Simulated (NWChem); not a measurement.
|  | SMILES | formula | geometry optimised at |
|---|---|---|---|
| A | [Pb]=[S] | PbS, singlet | PBE0-D3(BJ)/def2-TZVP |
| B | [O]=[Pb] | PbO, singlet | PBE0-D3(BJ)/def2-TZVP |
| C | [F][Sr][F] | SrF2 | PBE0/def2-SVP |
| D | C=[SiH2] | CH4Si | PBE0-D3(BJ)/def2-TZVP |

Q: Rank by dipole moment, lowest first, as NWChem gives it at PBE/def2-SVP; def2 core potentials past Kr.

A: D (0.47 D), A (3.33 D), B (3.69 D), C (5.64 D)
